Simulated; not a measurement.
Values are calculated unless marked as measured or tabulated.
Species: Tb2+. Configuration: [Kr] 4d10 4f9 5p6 5f2 (not the ground configuration).

Code: a radial shooting solver on a logarithmic mesh with Libxc functionals. Model: Dirac Kohn-Sham, PBE, spin-unpolarised, spherical densities, finite nucleus; open shells fill j = l - 1/2 first; Fermi nuclear charge, rms radius 5.06 fm.

Energy parts (eV):
| part | energy |
|---|---|
| total | -318717.72 |
| kinetic | 348492.63 |
| electron-nucleus | -782627.19 |
| Hartree | 122385.67 |
| exchange-correlation | -6968.83 |

Orbitals (lengths in bohr, moments of r in powers of bohr; r(max) is where P^2 peaks; r(90%) holds 90 % of the orbital's charge):
orbital,occ.,eigenvalue (eV),r(max),r(90%)
1s1/2,2,-51829.09,0.01364,0.0389
2s1/2,2,-8614.228,0.07767,0.142
2p1/2,2,-8188.456,0.05859,0.125
2p3/2,4,-7441.790,0.06451,0.134
3s1/2,2,-1934.706,0.2200,0.351
3p1/2,2,-1749.418,0.2073,0.343
3p3/2,4,-1595.251,0.2197,0.362
3d3/2,4,-1275.896,0.1743,0.334
3d5/2,6,-1242.251,0.1778,0.339
4s1/2,2,-408.7509,0.5054,0.779
4p1/2,2,-336.1585,0.5092,0.806
4p3/2,4,-301.9557,0.5359,0.849
4d3/2,4,-182.3794,0.5427,0.930
4d5/2,6,-176.2073,0.5513,0.946
4f5/2,6,-34.9296,0.5536,1.42
4f7/2,3,-34.1049,0.5587,1.44
5p1/2,2,-57.3889,1.268,2.06
5p3/2,4,-52.3749,1.340,2.18
5f5/2,2,-7.4060,4.260,7.03
5f7/2,0,-7.3863,4.277,7.05

The highest occupied level is 5f5/2 at -7.406 eV. The electron density at the nucleus is 6.86e+05 e/bohr^3.

Time and hardware: the calculation behind this took 0.18 s of wall time on one thread (processor not recorded).
